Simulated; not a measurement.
Reactions of `BN=CCl`.

Gas-phase electronic energies from the program, PBE0-D4/def2-TZVP geometries. CCSD(T)/CBS adds triple-zeta CCSD(T) − MP2 to the extrapolated MP2 energy (def2 sets, frozen cores). This one scheme is used for every species. Double bonds are as drawn, so ΔE can hold a change between cis and trans. Functionals use def2-TZVPP. For Ge, Se outer-core shells are correlated without core-valence functions, which leaves a few kJ/mol of doubt a bond. Scalar relativity is left out up to krypton. Each species was taken in one conformer, which may not be the lowest. Close contacts that the SMILES don't draw, and that count in the energies: O···B 1.67 Å in `BC(O)CC`.

```json
{"reaction": "`B/N=C\\Cl` + `OC[SiH2]Cl` → `BOC[SiH2]Cl` + `N=CCl`", "CCSD(T)/CBS(def2) (kJ/mol)": "?"}
{"reaction": "`B/N=C\\Cl` + `COC(=N)Cl` → `BOC(=N)Cl` + `C/N=C/Cl`", "CCSD(T)/CBS(def2) (kJ/mol)": "-27"}
{"reaction": "`B/N=C\\Cl` + `O=[C](O)[GeH3]` → `BO[C](=O)[GeH3]` + `N=CCl`", "CCSD(T)/CBS(def2) (kJ/mol)": "?"}
{"reaction": "`B/N=C\\Cl` + `[OH][Al]([Cl])[Cl]` → `B[O][Al]([Cl])[Cl]` + `N=CCl`", "CCSD(T)/CBS(def2) (kJ/mol)": "-19"}
{"reaction": "`B/N=C\\Cl` + `O[Si](O)(F)CF` → `B[Si](O)(O)F` + `FC/N=C/Cl`", "CCSD(T)/CBS(def2) (kJ/mol)": "162"}
{"reaction": "`B/N=C\\Cl` + H–F → `BN=CF` + HCl", "CCSD(T)/CBS(def2) (kJ/mol)": "5"}
{"reaction": "`B/N=C\\Cl` + `CCN` → `BNCC` + `N=CCl`", "CCSD(T)/CBS(def2) (kJ/mol)": "-41"}
{"reaction": "`B/N=C\\Cl` + H₂O → `BN=CO` + HCl", "CCSD(T)/CBS(def2) (kJ/mol)": "?"}
{"reaction": "`B/N=C\\Cl` + `C1[SiH2][Se]1` → `BC1[SiH2][Se]1` + `N=CCl`", "CCSD(T)/CBS(def2) (kJ/mol)": "75"}
{"reaction": "`B/N=C\\Cl` + `CCCO` → `BC(O)CC` + `N=CCl`", "CCSD(T)/CBS(def2) (kJ/mol)": "109"}
```

Question: Fill in the missing values. (An estimate is asked.)

Answer: the program gave: `B/N=C\Cl` + `OC[SiH2]Cl` → `BOC[SiH2]Cl` + `N=CCl`: -31.0 kJ/mol; `B/N=C\Cl` + `O=[C](O)[GeH3]` → `BO[C](=O)[GeH3]` + `N=CCl`: +8.7 kJ/mol; `B/N=C\Cl` + H₂O → `BN=CO` + HCl: -20.4 kJ/mol.

Largest T1 diagnostic: 0.015, for `BN=CO`.

Wall-clock times of runs on species here (2 to 14 atoms): PBE0-D4/def2-TZVPP single point (25 runs), 0.15 to 6.5 s each; PBE0-D4/def2-TZVP relaxation (25 runs), 0.65 s to 2.7 min each; CCSD(T)/def2-TZVPP single point (25 runs), 0.25 s to 5.5 min each; PBE0-D4/def2-TZVP vibrational analysis (21 runs), 0.8 s to 3.9 min each. They ran on 2 to 4 threads of various AMD EPYC, Arm Neoverse and Intel Xeon processors (where recorded). Some hosts were shared, and the program was a development build.
